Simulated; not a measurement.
All-electron atom: Pa II in [Rn] 5f2 7s2. Method: Dirac Kohn-Sham, BLYP, spin-unpolarised, spherical densities, finite nucleus; open shells fill j = l - 1/2 first; Fermi nuclear charge, rms radius 5.6995 fm; computed with a radial shooting solver on a logarithmic mesh with Libxc functionals.

Unscreened Slater integrals over Kohn-Sham orbitals (eV). Large and small components are both included. Empty in this configuration: 6d3/2.

integral           value
F0(5f5/2,5f5/2)   16.203
F2(5f5/2,5f5/2)   7.8456
F4(5f5/2,5f5/2)   5.0388
F0(5f5/2,7s1/2)   8.0595
G3(5f5/2,7s1/2)  0.68663
F0(5f5/2,6p3/2)   13.876
F2(5f5/2,6p3/2)   6.3854
G2(5f5/2,6p3/2)   4.6436
G4(5f5/2,6p3/2)   3.3501
F0(5f5/2,6p1/2)   15.074
G2(5f5/2,6p1/2)   5.7875
F0(5f5/2,6d3/2)   10.353
F2(5f5/2,6d3/2)   3.7435
G1(5f5/2,6d3/2)   2.7254
G3(5f5/2,6d3/2)   1.9138
F0(7s1/2,7s1/2)   6.4933
F0(7s1/2,6p3/2)   7.8538
G1(7s1/2,6p3/2)  0.95217
F0(7s1/2,6p1/2)   7.9858
G1(7s1/2,6p1/2)  0.58632
F0(7s1/2,6d3/2)   7.1968
G2(7s1/2,6d3/2)   2.6760
F0(6p3/2,6p3/2)   12.739
F2(6p3/2,6p3/2)   6.9587
F0(6p3/2,6p1/2)   13.498
G2(6p3/2,6p1/2)   6.9863
F0(6p3/2,6d3/2)   9.9623
F2(6p3/2,6d3/2)   4.7502
G1(6p3/2,6d3/2)   5.3237
G3(6p3/2,6d3/2)   3.3167
F0(6p1/2,6p1/2)   14.477
F0(6p1/2,6d3/2)   10.261
G1(6p1/2,6d3/2)   4.1988
F0(6d3/2,6d3/2)   8.5339
F2(6d3/2,6d3/2)   4.4876

Run time: the run behind this took 0.27 s of wall time on one thread (processor not recorded).
